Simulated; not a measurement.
Ionisation ladder of californium, from Cf to Cf21+. Each ion is in the ground configuration listed by NIST, and IE = E(next ion) - E(this ion). Method: non-relativistic Kohn-Sham, PBE, spin-polarised, spherical densities, point nucleus; open shells are filled with parallel spins first (spin-orbit coupling, left out, can overturn this in heavy ions); relativity is left out, which matters for an element this heavy; computed with a radial shooting solver on a logarithmic mesh with Libxc functionals.

| species | configuration | E (hartree) | IE, Delta-SCF (eV) | -e(HOMO) (eV) | HOMO | <r> HOMO (bohr) | IE, NIST (eV) | kind | error (eV) |
|---|---|---|---|---|---|---|---|---|---|
| Cf | [Rn] 5f10 7s2 | -29822.1326 | 5.261 | 3.256 | 7s down | 4.72 | 6.282 | exp. | -1.021 |
| Cf+ | [Rn] 5f10 7s1 | -29821.9393 | 10.449 | 8.092 | 7s up | 4.19 | 12.0 | semi-emp. | -1.551 |
| Cf2+ | [Rn] 5f10 | -29821.5553 | 31.028 | 23.489 | 5f down | 1.09 | 22.4 | semi-emp. | +8.628 |
| Cf3+ | [Rn] 5f9 | -29820.4150 | 46.992 | 38.799 | 5f down | 1.05 | 37.7 | semi-emp. | +9.292 |
| Cf4+ | [Rn] 5f8 | -29818.6881 | 64.131 | 55.380 | 5f down | 1.02 | 52 | theory | +12.231 |
| Cf5+ | [Rn] 5f7 | -29816.3313 | 87.547 | 75.330 | 6p down | 1.60 | 75 | theory | +12.547 |
| Cf6+ | [Rn] 5f6 | -29813.1140 | 107.15 | 90.937 | 6p down | 1.55 | 91 | theory | +16.1 |
| Cf7+ | [Rn] 5f5 | -29809.1764 | 127.61 | 107.21 | 6p down | 1.51 | 113 | theory | +14.7 |
| Cf8+ | [Rn] 5f4 | -29804.4867 | 91.411 | 124.09 | 6p down | 1.47 | 133 | theory | -41.589 |
| Cf9+ | [Hg] 5f7 6p2 | -29801.1274 | 153.67 | 135.85 | 6p up | 1.47 | 152 | theory | +1.7 |
| Cf10+ | [Hg] 5f6 6p2 | -29795.4802 | 175.67 | 153.10 | 6p up | 1.44 | 178 | theory | -2.3 |
| Cf11+ | [Hg] 5f5 6p2 | -29789.0246 | 198.40 | 170.88 | 6p up | 1.40 | 201 | theory | -2.6 |
| Cf12+ | [Hg] 5f4 6p2 | -29781.7334 | 221.83 | 189.18 | 6p up | 1.37 | 225 | theory | -3.2 |
| Cf13+ | [Hg] 5f3 6p2 | -29773.5814 | 216.03 | 207.97 | 6p up | 1.35 | 247 | theory | -31.0 |
| Cf14+ | [Hg] 5f3 6p1 | -29765.6424 | 232.22 | 224.11 | 6p up | 1.33 | 265 | theory | -32.8 |
| Cf15+ | [Hg] 5f3 | -29757.1086 | 285.02 | 261.67 | 6s down | 1.26 | 286 | theory | -1.0 |
| Cf16+ | [Hg] 5f2 | -29746.6342 | 310.61 | 282.72 | 6s down | 1.24 | 310 | theory | +0.6 |
| Cf17+ | [Hg] 5f1 | -29735.2194 | 336.76 | 304.22 | 6s down | 1.22 | 334 | theory | +2.8 |
| Cf18+ | [Hg] | -29722.8436 | 335.13 | 326.15 | 6s | 1.20 | 368 | theory | -32.9 |
| Cf19+ | [Xe] 4f14 5d10 6s1 | -29710.5276 | 354.95 | 345.82 | 6s up | 1.19 | 390 | theory | -35.1 |
| Cf20+ | [Xe] 4f14 5d10 | -29697.4835 | 545.22 | 530.06 | 5d | 0.718 | 536 | theory | +9.2 |
| Cf21+ | [Xe] 4f14 5d9 | -29677.4470 | 575.75 | 560.43 | 5d down | 0.712 | 566 | theory | +9.7 |

Reference values: NIST Atomic Spectra Database (exp. = measured, semi-emp. = semi-empirical, theory = theoretical value adopted there). Errors are taken from the NIST values before rounding. The ionisation energy per charge of the ion left behind rises most, in proportion, at Cf2+ ([Rn] 5f10), from 5.224 to 10.343 eV. Against the entries that are not theoretical the mean signed error is +8.5 % and the largest +38.5 %. Relativity is left out here, which matters for elements this heavy. Open shells are spherical and high-spin; term and fine-structure splittings are not resolved. Where the value falls from one ion to the next, the NIST configurations are not the lowest of this model.

Cost: 23 timed runs behind this needed 0.23 to 0.3 s of wall time each (median 0.27 s), on one thread (processor not recorded).
